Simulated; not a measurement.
Og, 118 electrons, occupied as [Rn] 5f14 6d10 7s2 7p6 (a chosen configuration; the ground configuration is not known).

Method: Dirac Kohn-Sham, exchange-only B88, spin-unpolarised, spherical densities, finite nucleus; Fermi nuclear charge, rms radius 6.14 fm (estimated from 0.836 A^(1/3) + 0.57 fm); computed with a radial shooting solver on a logarithmic mesh with Libxc functionals.

Energy parts (hartree):
total: -54837.7994
kinetic: 83823.7290
electron-nucleus: -156972.8996
Hartree: 19092.3136
exchange: -780.9424

Orbitals (lengths in bohr, moments of r in powers of bohr; r(90%) holds 90 % of the orbital's charge):
orbital,occ.,eigenvalue (hartree),<1/r>,<r^2>,r(90%)
1s1/2,2,-8142.432,214.9,0.0001158,0.0171
2s1/2,2,-1700.568,58.90,0.001625,0.0590
2p1/2,2,-1668.201,60.82,0.001007,0.0489
2p3/2,4,-1125.135,30.64,0.002154,0.0685
3s1/2,2,-461.7630,20.23,0.01091,0.145
3p1/2,2,-443.6657,20.58,0.009368,0.137
3p3/2,4,-311.1171,12.58,0.01536,0.172
3d3/2,4,-280.5185,12.47,0.01116,0.152
3d5/2,6,-259.5790,11.44,0.01265,0.161
4s1/2,2,-135.8693,8.508,0.04907,0.299
4p1/2,2,-126.4754,8.521,0.04699,0.295
4p3/2,4,-88.03257,5.821,0.07066,0.359
4d3/2,4,-72.95721,5.654,0.06640,0.354
4d5/2,6,-67.15693,5.281,0.07289,0.370
4f5/2,6,-47.46386,5.076,0.06123,0.350
4f7/2,8,-45.72800,4.938,0.06404,0.357
5s1/2,2,-37.49741,3.934,0.1862,0.574
5p1/2,2,-33.09426,3.861,0.1903,0.583
5p3/2,4,-21.64542,2.818,0.2804,0.706
5d3/2,4,-15.11441,2.623,0.3086,0.750
5d5/2,6,-13.56587,2.468,0.3383,0.785
6s1/2,2,-7.97594,1.801,0.7231,1.13
6p1/2,2,-6.24288,1.703,0.7973,1.19
5f5/2,6,-5.72646,2.139,0.4238,0.902
5f7/2,8,-5.36657,2.083,0.4436,0.922
6p3/2,4,-3.50780,1.262,1.244,1.49
6d3/2,4,-1.39934,1.037,1.805,1.83
6d5/2,6,-1.14414,0.9663,2.051,1.96
7s1/2,2,-0.95537,0.7309,3.668,2.58
7p1/2,2,-0.50294,0.6248,4.979,3.06
7p3/2,4,-0.17247,0.4182,10.58,4.55

The highest occupied level is 7p3/2 at -4.693 eV. Summed over all electrons, <r^2> = 100.7 bohr^2, which gives a Langevin (diamagnetic) susceptibility term of -79.8 x 10^-6 cm^3/mol. The electron density at the nucleus is 6.104e+07 e/bohr^3.

Time and hardware: the calculation behind this took 0.19 s on one thread (processor not recorded).
